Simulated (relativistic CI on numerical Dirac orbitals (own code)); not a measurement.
Forbidden lines of Cm78+

Calculated at this level of theory: Dirac-Coulomb-Breit CI, separate exchange-only KLI orbitals for each configuration, model QED, unscaled Slater integrals (own radial code, finite nucleus).

Configuration list (outside the closed core [Ne]): 3s²3p⁶, 3s²3p⁵3d, 3s3p⁶3d, 3s²3p⁵4s, 3s²3p⁵4p, 3s²3p⁵4d, 3s²3p⁵4f, 3s3p⁶4s, 3p⁶3d², 3p⁵3d³, 3p⁵3d²4s, 3p⁵3d²4p, 3p⁵3d²4d, 3p⁵3d²4f, 3p⁶3d4s, 3p⁵3d4s², 3p⁵3d4s4p, 3p⁵3d4s4d, 3p⁵3d4s4f. Double excitations out of closed p, d and f shells are left out; levels of such configurations are missing from the list, as are those of other unlisted configurations, and high levels can miss mixing partners.

```
λ vac (nm)              Lower               Upper  Type   A (s⁻¹)        gf  Branching (%)
   0.31391  3s²3p⁵3d ³P°0 [2]  3s²3p⁵4s ³P°2 [28]    E2  1.70e+10  1.25e-04            4.4
   0.31532  3s²3p⁵3d ³P°1 [3]  3s²3p⁵4s ³P°2 [28]    E2  4.71e+10  3.51e-04           12.3
   0.31550  3s²3p⁵3d ³F°3 [4]  3s²3p⁵4s ³P°2 [28]    E2  4.62e+10  3.44e-04           12.0
   0.31604  3s²3p⁵3d ³D°2 [5]  3s²3p⁵4s ³P°2 [28]    E2  5.74e+10  4.30e-04           14.9
   0.33706  3s²3p⁵3d ³F°4 [6]  3s²3p⁵4s ³P°2 [28]    E2  1.32e+11  1.12e-03           34.2
   0.33783  3s²3p⁵3d ¹D°2 [7]  3s²3p⁵4s ³P°2 [28]    E2  2.08e+10  1.78e-04            5.4
   0.33924  3s²3p⁵3d ³D°3 [8]  3s²3p⁵4s ³P°2 [28]    E2  5.80e+10  5.01e-04           15.1
   0.55125   3s3p⁶3d ³D1 [14]     3p⁶3d² ³P1 [23]    E2  1.23e+10  1.68e-04            n/a
   0.55331   3s3p⁶3d ³D1 [14]     3p⁶3d² ³P2 [21]    E2  8.87e+09  2.04e-04            n/a
   0.55491   3s3p⁶3d ³D2 [15]     3p⁶3d² ¹G4 [22]    E2  1.19e+10  4.96e-04            n/a
   0.55566   3s3p⁶3d ³D3 [16]     3p⁶3d² ³F4 [32]    E2  1.67e+10  6.95e-04            n/a
   0.55724   3s3p⁶3d ¹D2 [17]     3p⁶3d² ¹D2 [33]    E2  2.08e+10  4.84e-04            n/a
   0.55978   3s3p⁶3d ³D2 [15]     3p⁶3d² ³F3 [20]    E2  8.24e+09  2.71e-04            n/a
   0.56078   3s3p⁶3d ¹D2 [17]     3p⁶3d² ³F4 [32]    E2  9.01e+09  3.82e-04            n/a
   0.63283   3s3p⁶3d ³D2 [15]     3p⁶3d² ³F2 [18]    E2  8.69e+09  2.61e-04            n/a
   0.97336  3s²3p⁵3d ³F°4 [6]  3s²3p⁵3d ³F°3 [13]    M1  1.12e+10  1.11e-03           58.6
   0.98515  3s²3p⁵3d ¹D°2 [7]  3s²3p⁵3d ³P°2 [12]    M1  6.68e+09  4.86e-04           35.4
   0.98885  3s²3p⁵3d ³F°3 [4]  3s²3p⁵3d ³F°2 [10]    M1  1.19e+10  8.71e-04           63.7
   0.99176  3s²3p⁵3d ³D°3 [8]  3s²3p⁵3d ³F°3 [13]    M1  4.71e+09  4.86e-04           24.7
   0.99414  3s²3p⁵3d ³D°2 [5]  3s²3p⁵3d ³F°2 [10]    M1  4.21e+09  3.12e-04           22.6
```

Terms are leading LS components. Brackets give the number of a level in order of energy, since labels repeat. The list gives strong lines, with weight on those to low levels, among the lowest 200 of 1944 levels, so that lines to higher ones, which can be the strongest, are missing. Levels whose partners in the same complex of configurations lie outside the list can be far off, and so can their lines. Rates are taken at the computed energies, electric ones in the length gauge.

At this charge energies of transitions that change n are usually good to better than 1 %, and those within a shell (Δn = 0) to a few per cent.

Question: From the table, what is the radiative lifetime of 3s²3p⁵4s ³P°2?

Answer: The listed rates from this level add up to about 3.78e+11 s⁻¹, 98 % of its decay; with all channels τ = 2.60e-12 s.

LS names give the leading component of a level, which can be under half, so a name can repeat, a term be missing and a line seem to break the LS rules.

Timing: the calculation behind this took 1.8 s on one thread of Arm Neoverse V1. The host was shared with other jobs, which can slow a run.
